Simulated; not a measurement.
Xe, configuration [Kr] 4d10 5s1 5p6 4f1 (not the ground configuration).

Calculated with a radial shooting solver on a logarithmic mesh with Libxc functionals: scalar-relativistic Kohn-Sham, PBE, spin-polarised, spherical densities, point nucleus; open shells are filled with parallel spins first (spin-orbit coupling, left out, can overturn this in heavy ions).

Energy parts (hartree):
| part | energy |
|---|---|
| total | -7446.43750 |
| kinetic | 7830.94201 |
| electron-nucleus | -18005.40516 |
| Hartree | 2914.27076 |
| exchange-correlation | -186.24510 |

Orbitals (lengths in bohr, moments of r in powers of bohr; r(max) is where P^2 peaks):
| orbital | occ. | eigenvalue (hartree) | <r> | <r^2> | <r^4> | r(max) |
|---|---|---|---|---|---|---|
| 1s up | 1 | -1263.562 | 0.02666 | 0.0009637 | 2.434e-06 | 0.01715 |
| 1s down | 1 | -1263.559 | 0.02666 | 0.0009637 | 2.434e-06 | 0.01715 |
| 2s up | 1 | -196.9503 | 0.1146 | 0.01549 | 0.0004121 | 0.09696 |
| 2s down | 1 | -196.9488 | 0.1146 | 0.01549 | 0.0004121 | 0.09696 |
| 2p up | 3 | -176.7522 | 0.1003 | 0.01228 | 0.0002986 | 0.07780 |
| 2p down | 3 | -176.7506 | 0.1003 | 0.01228 | 0.0002986 | 0.07780 |
| 3s up | 1 | -40.56977 | 0.3064 | 0.1073 | 0.01747 | 0.2789 |
| 3s down | 1 | -40.56754 | 0.3064 | 0.1073 | 0.01747 | 0.2789 |
| 3p up | 3 | -34.04737 | 0.3044 | 0.1074 | 0.01833 | 0.2729 |
| 3p down | 3 | -34.04507 | 0.3044 | 0.1074 | 0.01833 | 0.2729 |
| 3d up | 5 | -24.37827 | 0.2809 | 0.09328 | 0.01583 | 0.2260 |
| 3d down | 5 | -24.37613 | 0.2809 | 0.09327 | 0.01583 | 0.2260 |
| 4s up | 1 | -7.61316 | 0.7166 | 0.5798 | 0.4932 | 0.6610 |
| 4s down | 1 | -7.60842 | 0.7164 | 0.5794 | 0.4922 | 0.6611 |
| 4p up | 3 | -5.54775 | 0.7647 | 0.6657 | 0.6717 | 0.6933 |
| 4p down | 3 | -5.54244 | 0.7642 | 0.6647 | 0.6688 | 0.6934 |
| 4d up | 5 | -2.53725 | 0.8757 | 0.8949 | 1.353 | 0.7481 |
| 4d down | 5 | -2.52872 | 0.8736 | 0.8902 | 1.336 | 0.7479 |
| 5s up | 1 | -1.04443 | 1.810 | 3.689 | 20.38 | 1.608 |
| 5p up | 3 | -0.59282 | 2.155 | 5.279 | 43.77 | 1.857 |
| 5p down | 3 | -0.56697 | 2.181 | 5.417 | 46.45 | 1.869 |
| 4f up | 1 | -0.01758 | 16.59 | 297.7 | 119300 | 15.99 |

The highest occupied level is 4f up at -0.478 eV. Summed over all electrons, <r^2> = 349.5 bohr^2, which gives a Langevin (diamagnetic) susceptibility term of -277 x 10^-6 cm^3/mol.

Empty levels of this run are not shown, since the potential may be unsettled where no density lies.

Run time: the calculation behind this took 1.1 s (wall time) on one thread (processor not recorded).
